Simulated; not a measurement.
Saddle search on C2H9NSi, closed shell by partitioned rational-function steps on PBE0-D4/def2-TZVP gradients, from this start:

```
13
angstrom
Si -0.2939 0.1684 0.9893
C 0.1936 1.9064 -0.1424
N 0.0574 -0.7904 -0.2854
C 0.0759 -2.1561 -0.6909
H 0.3412 0.7046 -0.5382
H 0.6211 0.5227 2.1308
H -1.6857 0.4283 1.5076
H -0.1493 2.2350 -1.1370
H -0.5749 2.3205 0.5405
H 1.1691 2.3411 0.1083
H 0.0540 -2.2348 -1.7932
H -0.7921 -2.7423 -0.3266
H 0.9835 -2.7034 -0.3631
```

```tsv
step	energy less the last (meV)	largest force (eV/Å)	curvature followed (eV/Å²)
1	18.5	0.455	-12.42
2	3.3	0.118	-12.37
3	2.2	0.058	-12.37
4	1.8	0.105	-12.37
5	1.6	0.090	-12.37
6	1.1	0.059	-12.37
7	0.8	0.096	-12.36
8	0.5	0.096	-12.36
9	0.3	0.094	-12.37
10	0.3	0.109	-12.36
11	0.2	0.077	-12.35
12	0.1	0.038	-12.34
13	0.1	0.026	-12.36
14	0.0	0.018	-12.39
15	0.0	0.013	-12.43
```

The search ended at:

| atom | x (Å) | y (Å) | z (Å) |
| --- | --- | --- | --- |
| Si1 | -0.2672 | 0.1731 | 0.9755 |
| C2 | 0.1644 | 1.9067 | -0.1468 |
| N3 | 0.0629 | -0.7895 | -0.2819 |
| C4 | 0.0820 | -2.1584 | -0.6849 |
| H5 | 0.2749 | 0.6986 | -0.5598 |
| H6 | 0.6622 | 0.5025 | 2.1037 |
| H7 | -1.6450 | 0.4353 | 1.5075 |
| H8 | -0.2569 | 2.2547 | -1.0934 |
| H9 | -0.5117 | 2.3290 | 0.6145 |
| H10 | 1.1651 | 2.3000 | 0.0157 |
| H11 | 0.2385 | -2.2319 | -1.7674 |
| H12 | -0.8588 | -2.6849 | -0.4696 |
| H13 | 0.8896 | -2.7353 | -0.2134 |

Time and hardware: the run behind this (13 atoms in its input) needed 93 s of wall time on 4 threads of AMD EPYC. Command: `dft run in.yaml --threads 4 --pin off --events-out ev --progress --plain --max-ram 9574MiB`. The host was shared, so the time is rough. The program was a development build.
